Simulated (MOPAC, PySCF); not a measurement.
C5H8, SMILES `C=C/C=C/C` (C–C–C–C torsion 180°), neutral singlet in the gas phase. 

Cartesian coordinates (Å):
SMILES: C=C/C=C/C
```xyz
13

C     -2.6541     0.1574    -0.2426
C     -1.4865    -0.4398     0.0049
C     -0.1905     0.1935    -0.1458
C      0.9749    -0.4102     0.1036
C      2.3195     0.2213    -0.0444
H     -2.7003     1.1858    -0.5820
H     -3.5956    -0.3592    -0.1144
H     -1.4796    -1.4724     0.3441
H     -0.1905     1.2269    -0.4850
H      0.9601    -1.4437     0.4422
H      2.2409     1.2540    -0.3868
H      2.9375    -0.3299    -0.7599
H      2.8642     0.2164     0.9048
```
Charge 0, spin multiplicity 1.

All levels are single points at this geometry (B3LYP-D3(BJ)/def2-TZVP); Pople sets use spherical d functions. Orbital energies aren't observables, and empty levels follow the basis.

| level | HOMO (eV) | LUMO (eV) | gap (eV) | dipole (D) | vertical IE, Delta-SCF (eV) |
|---|---|---|---|---|---|
| B3LYP-D3(BJ)/def2-TZVP in PySCF | -6.26 | -0.81 | 5.45 | 0.67 | – |
| PBE-D3(BJ)/def2-TZVP in PySCF | -5.50 | -1.55 | 3.95 | 0.72 | – |
| PBE/6-31G* in PySCF | -5.15 | -1.14 | 4.01 | 0.64 | 8.16 |
| HF/3-21G in PySCF | -8.39 | 3.60 | 11.99 | 0.53 | – |
| HF/6-31G* in PySCF | -8.32 | 3.67 | 11.99 | 0.51 | – |
| PM7 in MOPAC | -9.24 | 0.22 | 9.46 | 0.79 | – |
